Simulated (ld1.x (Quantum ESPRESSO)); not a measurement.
# Cutoff test, Ra, TM

```json
{"Element": "radium (Ra)", "Generator": "ld1.x (Quantum ESPRESSO) 7.5", "Type": "norm-conserving Troullier–Martins (Kleinman–Bylander form)", "Functional": "LDA (PZ)", "Relativity": "scalar-relativistic", "Frozen core": "[Xe] 4f14 5d10", "Valence charge": "10", "Reference configuration": "6s2 6p6 6d0 7s1.5 7p0 (charge +0.5)", "Partial waves": "6s (bound): rc 2.75 bohr; 6p (bound): rc 2.00 bohr; 5f channel at 0.4 Ry: rc 2.90 bohr; 6d (bound, empty): rc 3.30 bohr", "Local potential": "the d channel", "Core correction": "none"}
```

Occupied shells without a wave of their own: 7s. They enter only through the test configuration that unscreens the potential.

The pseudo-atom Hamiltonian at the reference potential is diagonalised in spherical Bessel functions j_l(qr) that vanish at 20 bohr, with q² up to the cutoff. All-electron valence levels (Ry): 6s -2.7877, 7s -0.4134, 6p -1.4272, 7p -0.2091, 6d -0.2777.

Q: How do the lowest levels (Ry) of each channel move with the cutoff, and are there ghosts?

A:

| cutoff (Ry) | s #1 | s #2 | s #3 | p #1 | p #2 | f #1 | f #2 | d #1 | d #2 | Σ f·Δε (mRy) |
| --- | --- | --- | --- | --- | --- | --- | --- | --- | --- | --- |
| 8 | -2.7713 | -0.4570 | -0.1007 | -1.3709 | -0.2068 | 0.0032 | 0.0925 | -0.2776 | -0.0367 | 371.1 |
| 12 | -2.7856 | -0.4574 | -0.1007 | -1.3934 | -0.2079 | 0.0032 | 0.0925 | -0.2777 | -0.0367 | 207.2 |
| 21 | -2.7871 | -0.4575 | -0.1007 | -1.4245 | -0.2102 | 0.0032 | 0.0925 | -0.2777 | -0.0368 | 17.3 |
| 30 | -2.7877 | -0.4575 | -0.1007 | -1.4253 | -0.2102 | 0.0032 | 0.0925 | -0.2777 | -0.0368 | 11.1 |
| 45 | -2.7877 | -0.4575 | -0.1007 | -1.4271 | -0.2103 | 0.0032 | 0.0925 | -0.2777 | -0.0368 | 0.6 |
| 55 | -2.7877 | -0.4575 | -0.1007 | -1.4271 | -0.2103 | 0.0032 | 0.0925 | -0.2777 | -0.0368 | 0.4 |
| 400 | -2.7877 | -0.4575 | -0.1007 | -1.4272 | -0.2103 | -0.0349 | 0.0283 | -0.2777 | -0.0368 | 0.0 |

Result: no extra level below or beside the all-electron valence levels (s, p, f, d tested); 10 mRy is reached at 35 Ry and 1 mRy at 45 Ry.

The potential misses its own reference levels by up to 0.6 eV. Its largest configuration-test error is -1459 meV.

The run behind this needed 2.7 s on one thread (processor not recorded).
